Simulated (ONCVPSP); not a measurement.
LDA (Perdew-Wang 92) ONCV dataset for Ho, scalar-relativistic all-electron reference.

Input for ONCVPSP 4.0.1:

```
# ATOM AND REFERENCE CONFIGURATION
# atsym  z   nc   nv     iexc    psfile
  Ho 67.00    9    5  -001012      upf
#
#   n    l    f
    1    0    2.00
    2    0    2.00
    2    1    6.00
    3    0    2.00
    3    1    6.00
    3    2   10.00
    4    0    2.00
    4    1    6.00
    4    2   10.00
    4    3   10.00
    5    0    2.00
    5    1    6.00
    5    2    1.00
    6    0    2.00
#
# PSEUDOPOTENTIAL AND OPTIMIZATION
# lmax
    3
#
#   l,   rc,      ep,       ncon, nbas, qcut
    0    1.90    0.00    4    7    5.20
    1    1.45    0.00    5    8    5.50
    2    2.50    0.00    4    9    3.60
    3    0.65    0.00    4    7   17.40
#
# LOCAL POTENTIAL
# lloc, lpopt,  rc(5),   dvloc0
    4    5    0.60    0.00
#
# VANDERBILT-KLEINMAN-BYLANDER PROJECTORs
# l, nproj, debl
    0    2    0.40
    1    2    2.70
    2    1    3.10
    3    1    3.40
#
# MODEL CORE CHARGE
# icmod, fcfact, rcfact
    1    0.40    0.00
#
# LOG DERIVATIVE ANALYSIS
# epsh1, epsh2, depsh
   -4.00    5.00    0.02
#
# OUTPUT GRID
# rlmax, drl
    6.00    0.01
#
# TEST CONFIGURATIONS
# ncnf
    4
# nvcnf
#   n    l    f
    5
    4    3   11.00
    5    0    2.00
    5    1    6.00
    5    2    0.00
    6    0    2.00
#
    5
    4    3   11.00
    5    0    2.00
    5    1    6.00
    5    2    0.00
    6    0    1.00
#
    5
    4    3   11.00
    5    0    2.00
    5    1    6.00
    5    2    0.00
    6    0    0.00
#
    5
    4    3   11.00
    5    0    2.00
    5    1    5.00
    5    2    0.00
    6    0    2.00
#
```

Command:

```bash
oncvpsp.x < Ho.dat > Ho.out
```

Resulting log (shortened: citation, most of the input echo, consistency checks and plot data are left out):

```
ONCVPSP  (Optimized Norm-Conservinng Vanderbilt PSeudopotential)
scalar-relativistic version 4.0.1

#   n    l    f        energy (Ha)
    1    0    2.00    -2.0380070E+03
    2    0    2.00    -3.4114853E+02
    2    1    6.00    -3.0237205E+02
    3    0    2.00    -7.6403210E+01
    3    1    6.00    -6.4555355E+01
    3    2   10.00    -4.9492953E+01
    4    0    2.00    -1.5288802E+01
    4    1    6.00    -1.1382959E+01
    4    2   10.00    -6.1060704E+00
    4    3   10.00    -3.5115971E-01
    5    0    2.00    -2.0044667E+00
    5    1    6.00    -1.0748361E+00
    5    2    1.00    -8.6916526E-02
    6    0    2.00    -1.6469461E-01

Reference configufation results
  iterations    32
  all-electron total energy (Ha)   -1.26080994D+04

Begin loop to  construct optimized pseudo wave functions
and semi-local pseudopoentials for all angular momenta

Calculating optimized projector #   1

 for l=   0

    Fraction of norm inside rc  0.924133
    Optimizing pswf for qcut=   5.20 a_B^-1,  ecut=  13.50 Ha
    Residual kinetic energy error=  2.95D-04 Ha

    Energy error per electron        Cutoff
         Ha          eV             Ha
         0.01000     0.27211        8.69
         0.00100     0.02721       11.87
         0.00010     0.00272       26.17
         0.00001     0.00027       36.97

Calculating optimized projector #   2

 for l=   0

    Fraction of norm inside rc  0.048285
    Optimizing pswf for qcut=   5.20 a_B^-1,  ecut=  13.50 Ha
    Residual kinetic energy error=  1.65D-04 Ha

    Energy error per electron        Cutoff
         Ha          eV             Ha
         0.01000     0.27211        5.58
         0.00100     0.02721       10.91
         0.00010     0.00272       14.67
         0.00001     0.00027       37.22

   Wellstate for l =  1  n =  7
     eigenvalue =   1.6252
     asymptotic potential =   2.1252
     half-point radius =  3.8243

Calculating optimized projector #   1

 for l=   1

    Fraction of norm inside rc  0.523272
    Optimizing pswf for qcut=   5.50 a_B^-1,  ecut=  15.15 Ha
    Residual kinetic energy error=  1.28D-02 Ha

    Energy error per electron        Cutoff
         Ha          eV             Ha
         0.01000     0.27211       16.17
         0.00100     0.02721       66.51
         0.00010     0.00272       86.13
         0.00001     0.00027       97.94

Calculating optimized projector #   2

 for l=   1

    Fraction of norm inside rc  0.067713
    Optimizing pswf for qcut=   5.50 a_B^-1,  ecut=  15.15 Ha
    Residual kinetic energy error=  6.55D-03 Ha

    Energy error per electron        Cutoff
         Ha          eV             Ha
         0.01000     0.27211       13.38
         0.00100     0.02721       35.43
         0.00010     0.00272      108.31
         0.00001     0.00027      126.98

Calculating optimized projector #   1

 for l=   2

    Fraction of norm inside rc  0.495818
    Optimizing pswf for qcut=   3.60 a_B^-1,  ecut=   6.46 Ha
    Residual kinetic energy error=  3.39D-03 Ha

    Energy error per electron        Cutoff
         Ha          eV             Ha
         0.01000     0.27211        5.46
         0.00100     0.02721       11.50
         0.00010     0.00272       45.32
         0.00001     0.00027       52.81

Calculating optimized projector #   1

 for l=   3

    Fraction of norm inside rc  0.458824
    Optimizing pswf for qcut=  17.41 a_B^-1,  ecut= 151.56 Ha
    Residual kinetic energy error=  7.70D-02 Ha

    Energy error per electron        Cutoff
         Ha          eV             Ha
         0.01000     0.27211      396.66
         0.00100     0.02721      481.15
         0.00010     0.00272      646.01

Construct Vanderbilt / Kleinmman-Bylander projectors

B matrix Hermiticity error, ll=   0
   1   2    1.7262E-04

  Orthonormal projector coefficients  3.0692E+01  1.6416E+00

B matrix Hermiticity error, ll=   1
   1   2   -3.1764E-04

  Orthonormal projector coefficients  2.3877E+01  2.9605E+00

Model core correction analysis
  based on d2Exc/dn_idn_j

d2excae - all-electron derivatives

   -2.021783D-02   -1.185513D-02   -8.941524D-03   -2.720772D-03
   -9.154194D-04
   -1.185497D-02   -2.386227D-02   -2.117193D-02   -7.648195D-03
   -1.588881D-03
   -8.941393D-03   -2.117191D-02   -2.131263D-02   -1.005750D-02
   -2.145410D-03
   -2.720731D-03   -7.648219D-03   -1.005754D-02   -7.947213D-03
   -2.526115D-03
   -9.154171D-04   -1.588892D-03   -2.145432D-03   -2.526263D-03
   -1.283540D-03

d2excps - pseudofunction derivatives with no core correction

   -4.602839D-02   -2.041770D-02   -1.166567D-02   -2.746477D-03
   -1.623541D-03
   -2.041784D-02   -2.460763D-02   -2.206085D-02   -7.619074D-03
   -1.706791D-03
   -1.166560D-02   -2.206075D-02   -2.330198D-02   -1.054931D-02
   -2.185453D-03
   -2.746441D-03   -7.619068D-03   -1.054935D-02   -8.550517D-03
   -2.568465D-03
   -1.623572D-03   -1.706806D-03   -2.185477D-03   -2.568621D-03
   -1.294127D-03

rms 2nd derivative error    5.781520E-03

Polynomial model core charge

d2excps - pseudofunction derivatives with core correction

   -2.619485D-02   -1.399106D-02   -9.269430D-03   -2.488937D-03
   -1.082820D-03
   -1.399098D-02   -2.062439D-02   -1.987175D-02   -7.303476D-03
   -1.418777D-03
   -9.269298D-03   -1.987162D-02   -2.179549D-02   -1.029687D-02
   -2.047794D-03
   -2.488890D-03   -7.303449D-03   -1.029688D-02   -8.494372D-03
   -2.550906D-03
   -1.082820D-03   -1.418778D-03   -2.047814D-03   -2.551062D-03
   -1.271376D-03

rms 2nd derivative error    1.549920E-03

Pseudoatom total energy -169.842238

Diagnostic tests using Vanderbilt-Kleinman-Bylander pseudopotentials
  1 or more projectors used as specified by nproj input data

   l    rcore       rmatch      e in        delta e   norm test  slope test

   0   1.9023616   1.9601215  -2.0044667   0.0000003   1.0001432   1.0001398
   0   1.9023616   1.9601215  -0.1646946   0.0000024   1.0000360   1.0000312

   1   1.4533960   1.4975242  -1.0748361  -0.0000097   1.0001184   1.0001511
   1   1.4533960   1.4975242   1.6251639   0.0000062   1.0004282   1.0004282

   2   2.5049565   2.5810124  -0.0869165   0.0000002   1.0000009   1.0000013

   3   0.6520104   0.6718069  -0.3511597   0.0007171   1.0001207   0.9997854

 Testing for bound ghosts
   n   l    E NL Schr. Eq   E Basis Diag.   E Cutoff

       0                      -30.491545     52.52  WARNING - GHOST(-)
   1   0       -2.004466       -2.004437     52.52
   2   0       -0.164692       -0.111988     52.52

       1                      -11.668953    142.87  WARNING - GHOST(-)
   2   1       -1.074846       -1.073587    142.87

       2                       -3.963435     54.81  WARNING - GHOST(-)
   3   2       -0.086916       -0.083138     54.81

   4   3       -0.350443       -0.267693    505.81

 Testing for highly-localized positive-energy ghosts
       l    <radius>/rc     E Basis Diag.   E Cutoff

       0        0.582637        2.966075     52.52  WARNING - GHOST(+)

Test configuration 0

   n   l     f        eae           eps        diff
   1   0  2.0000-2038.00704754
   2   0  2.0000 -341.14853075
   2   1  6.0000 -302.37205207
   3   0  2.0000  -76.40321040
   3   1  6.0000  -64.55535546
   3   2 10.0000  -49.49295312
   4   0  2.0000  -15.28880162
   4   1  6.0000  -11.38295880
   4   2 10.0000   -6.10607038
   4   3 10.0000   -0.35115971   -0.35044256    7.17D-04
   5   0  2.0000   -2.00446667   -2.00446636    3.07D-07
   5   1  6.0000   -1.07483609   -1.07484577   -9.69D-06
   5   2  1.0000   -0.08691653   -0.08691631    2.20D-07
   6   0  2.0000   -0.16469461   -0.16469218    2.43D-06

    Total energies and differences
      AE_ref= -1.26080994D+04  AE_tst= -1.26080994D+04  dif=  0.00D+00
      PS_ref= -1.69842238D+02  PS_tst= -1.69842238D+02  dif= -1.99D-12
      PSP excitation error=  1.99D-12

Test configuration 1

   n   l     f        eae           eps        diff
   1   0  2.0000-2037.76526043
   2   0  2.0000 -340.88858056
   2   1  6.0000 -302.11479225
   3   0  2.0000  -76.11526469
   3   1  6.0000  -64.26798218
   3   2 10.0000  -49.20841192
   4   0  2.0000  -15.01294586
   4   1  6.0000  -11.11216368
   4   2 10.0000   -5.84347317
   4   3 11.0000   -0.12351623   -0.11722463    6.29D-03
   5   0  2.0000   -1.85706143   -1.85030170    6.76D-03
   5   1  6.0000   -0.95563991   -0.95988627   -4.25D-03
   6   0  2.0000   -0.14481748   -0.14478946    2.80D-05

    Total energies and differences
      AE_ref= -1.26080994D+04  AE_tst= -1.26082707D+04  dif= -1.71D-01
      PS_ref= -1.69842238D+02  PS_tst= -1.70004878D+02  dif= -1.63D-01
      PSP excitation error= -8.68D-03

Test configuration 2

   n   l     f        eae           eps        diff
   1   0  2.0000-2038.00829892
   2   0  2.0000 -341.13057042
   2   1  6.0000 -302.35691782
   3   0  2.0000  -76.35589093
   3   1  6.0000  -64.50863609
   3   2 10.0000  -49.44919471
   4   0  2.0000  -15.25415968
   4   1  6.0000  -11.35358723
   4   2 10.0000   -6.08519938
   4   3 11.0000   -0.36571770   -0.35888914    6.83D-03
   5   0  2.0000   -2.10185733   -2.09431487    7.54D-03
   5   1  6.0000   -1.19960547   -1.20341051   -3.81D-03
   6   0  1.0000   -0.33890062   -0.33861699    2.84D-04

    Total energies and differences
      AE_ref= -1.26080994D+04  AE_tst= -1.26080304D+04  dif=  6.90D-02
      PS_ref= -1.69842238D+02  PS_tst= -1.69765176D+02  dif=  7.71D-02
      PSP excitation error= -8.02D-03

Test configuration 3

   n   l     f        eae           eps        diff
   1   0  2.0000-2038.29116349
   2   0  2.0000 -341.41148202
   2   1  6.0000 -302.63803572
   3   0  2.0000  -76.63455225
   3   1  6.0000  -64.78733879
   3   2 10.0000  -49.72810476
   4   0  2.0000  -15.53372133
   4   1  6.0000  -11.63347118
   4   2 10.0000   -6.36553896
   4   3 11.0000   -0.64649178   -0.63917675    7.32D-03
   5   0  2.0000   -2.38627640   -2.37771217    8.56D-03
   5   1  6.0000   -1.48183516   -1.48508655   -3.25D-03

    Total energies and differences
      AE_ref= -1.26080994D+04  AE_tst= -1.26075887D+04  dif=  5.11D-01
      PS_ref= -1.69842238D+02  PS_tst= -1.69323879D+02  dif=  5.18D-01
      PSP excitation error= -7.63D-03

Test configuration 4

   n   l     f        eae           eps        diff
   1   0  2.0000-2038.21580333
   2   0  2.0000 -341.32586137
   2   1  6.0000 -302.55393210
   3   0  2.0000  -76.53841555
   3   1  6.0000  -64.69148094
   3   2 10.0000  -49.63299132
   4   0  2.0000  -15.44107957
   4   1  6.0000  -11.54203465
   4   2 10.0000   -6.27545306
   4   3 11.0000   -0.55222230   -0.54059225    1.16D-02
   5   0  2.0000   -2.28546181   -2.27776264    7.70D-03
   5   1  5.0000   -1.36551667   -1.37151809   -6.00D-03
   6   0  2.0000   -0.39475419   -0.39430958    4.45D-04

    Total energies and differences
      AE_ref= -1.26080994D+04  AE_tst= -1.26071159D+04  dif=  9.83D-01
      PS_ref= -1.69842238D+02  PS_tst= -1.68844426D+02  dif=  9.98D-01
      PSP excitation error= -1.44D-02
```

Note: ghosts flagged at negative energy: s at -829.7 eV, p at -317.5 eV, d at -107.9 eV; GHOST(+) flagged for s at 80.7 eV. A true bound ghost makes a file unfit for plane-wave use.

The run took about 6 s on one core of a shared server CPU.
